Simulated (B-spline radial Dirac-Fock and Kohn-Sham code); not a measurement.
# X-ray scattering factor of Th⁸⁷⁺

System: thorium as Th⁸⁷⁺, [He] 2s1.

Model: relativistic Hartree-Fock (Dirac-Fock) wave functions, averaged over the configuration. Program: a radial B-spline solver. f₀ is the Fourier transform of the spherical electron density, S the Waller-Hartree incoherent function, and s = sin θ/λ.

| s (Å⁻¹) | f₀ | S |
| --- | --- | --- |
| 0 | 3.000 | 0.000 |
| 0.05 | 3.000 | 0.000 |
| 0.1 | 3.000 | 0.001 |
| 0.15 | 2.999 | 0.001 |
| 0.2 | 2.999 | 0.003 |
| 0.25 | 2.998 | 0.004 |
| 0.3 | 2.997 | 0.006 |
| 0.35 | 2.996 | 0.008 |
| 0.4 | 2.995 | 0.010 |
| 0.45 | 2.994 | 0.013 |
| 0.5 | 2.992 | 0.016 |
| 0.6 | 2.989 | 0.023 |
| 0.7 | 2.984 | 0.031 |
| 0.8 | 2.980 | 0.040 |
| 0.9 | 2.974 | 0.051 |
| 1 | 2.968 | 0.062 |
| 1.1 | 2.962 | 0.075 |
| 1.2 | 2.955 | 0.089 |
| 1.4 | 2.939 | 0.119 |
| 1.6 | 2.921 | 0.153 |
| 1.8 | 2.901 | 0.191 |
| 2 | 2.879 | 0.232 |
| 2.5 | 2.815 | 0.343 |
| 3 | 2.743 | 0.464 |
| 3.5 | 2.664 | 0.588 |
| 4 | 2.579 | 0.709 |
| 5 | 2.405 | 0.933 |
| 6 | 2.234 | 1.118 |

f₀ starts at the number of electrons, 3. The sum of ⟨r²⟩ over the electrons is 0.004337 bohr².

Values without a named source are computed, but for edge energies of neutral atoms, which are taken from tables.
